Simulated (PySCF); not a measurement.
Job file and geometry (Å, from GFN2-xTB) of an NMR shielding run on `CN(C)[CH2][GeH2][C]#N`, C4H10GeN2, GIAO PBE0/pcSseg-1 NMR shielding, non-relativistic, gas phase in PySCF 2.14.0, density-fitted response routines; density fitting, a coarse starting grid and PySCF grid level 2 are the driver's defaults:

```
$ OMP_NUM_THREADS=1 python probes_run.py task.json out

{"job": {"kind": "nmr", "xc": "PBE0", "basis": "pcSseg-1"}, "charge": 0, "multiplicity": 1}
C     -1.651935    -0.845977     1.030115
N     -0.547195    -0.091115     0.474537
C     -0.935565     1.266612     0.166530
C      0.029064    -0.753406    -0.672978
Ge     1.817599    -0.007819    -1.107362
C      2.770816     0.345911     0.511555
N      3.351751     0.554508     1.475538
H     -2.484228    -0.965294     0.318694
H     -1.299693    -1.833163     1.326453
H     -2.021448    -0.332318     1.916347
H     -1.349533     1.732354     1.059154
H     -0.051060     1.832347    -0.135640
H     -1.682839     1.320766    -0.641264
H     -0.629590    -0.719168    -1.558426
H      0.176047    -1.808135    -0.424009
H      1.824618     1.288989    -1.870594
H      2.676195    -0.973062    -1.878560
```

Question: What does the program print?

Answer: 
```
coarse grid: 63096 points
cycle   1  E = -2343.9841348650  dE = -2.223e-02  |g| = 9.561e-01  |ddm| = 3.711e+00
cycle   2  E = -2343.8444282892  dE =  1.397e-01  |g| = 1.220e+00  |ddm| = 1.262e+00
cycle   3  E = -2344.0424191348  dE = -1.980e-01  |g| = 4.050e-01  |ddm| = 9.050e-01
cycle   4  E = -2344.0763122006  dE = -3.389e-02  |g| = 8.433e-02  |ddm| = 2.409e-01
cycle   5  E = -2344.0774261299  dE = -1.114e-03  |g| = 1.902e-02  |ddm| = 6.038e-02
cycle   6  E = -2344.0774975634  dE = -7.143e-05  |g| = 5.816e-03  |ddm| = 1.981e-02
cycle   7  E = -2344.0775038877  dE = -6.324e-06  |g| = 9.527e-04  |ddm| = 5.570e-03
final grid: 133576 points
cycle   8  E = -2344.0774718707  dE = -5.832e-08  |g| = 1.033e-03  |ddm| = 2.929e-03
cycle   9  E = -2344.0774715795  dE =  2.912e-07  |g| = 1.583e-03  |ddm| = 2.207e-03
cycle  10  E = -2344.0774720792  dE = -4.997e-07  |g| = 3.757e-04  |ddm| = 1.204e-03
cycle  11  E = -2344.0774721094  dE = -3.021e-08  |g| = 7.944e-05  |ddm| = 2.787e-04
cycle  12  E = -2344.0774721106  dE = -1.243e-09  |g| = 8.882e-06  |ddm| = 5.422e-05
cycle  13  E = -2344.0774721106  dE = -1.091e-11  |g| = 2.923e-06  |ddm| = 8.517e-06
converged SCF energy = -2344.0774721106

GIAO shielding tensors (ppm)
atom      isotropic    diamagn.    paramagn.     s11        s22        s33       span
  0 C      135.630     247.118    -111.488    108.010    113.184    185.694     77.684
  1 N      230.011     323.129     -93.118    193.664    239.636    256.734     63.070
  2 C      138.665     249.748    -111.083    111.195    122.739    182.060     70.865
  3 C      136.482     251.410    -114.928    104.204    120.962    184.280     80.076
  4 Ge    1544.399    2753.710   -1209.312   1453.032   1532.072   1648.092    195.060
  5 C       65.936     262.924    -196.989    -48.685    -44.617    291.109    339.794
  6 N      -97.641     338.366    -436.006   -302.418   -298.614    308.109    610.527
  7 H       29.817      30.022      -0.205     26.644     26.924     35.883      9.238
  8 H       29.168      30.819      -1.652     24.561     26.977     35.966     11.405
  9 H       29.113      30.559      -1.446     24.835     26.160     36.344     11.509
 10 H       29.149      31.678      -2.529     25.213     26.222     36.011     10.797
 11 H       29.039      32.572      -3.534     23.679     29.596     33.842     10.163
 12 H       30.051      31.295      -1.244     26.791     27.524     35.838      9.046
 13 H       29.680      31.638      -1.957     25.091     29.335     34.615      9.524
 14 H       28.910      32.272      -3.363     23.494     29.349     33.885     10.391
 15 H       27.263      27.889      -0.626     21.234     22.214     38.340     17.106
 16 H       27.502      26.826       0.675     20.782     22.150     39.573     18.791
```

Relativistic effects, spin–orbit coupling among them, are left out; they matter for Ge and for the light atoms bonded to it.

Size and cost of the density-fitted run: 193 basis functions, 57 s wall time on 1 thread of an Arm Neoverse V1, shared host; peak memory 0.78 GiB.
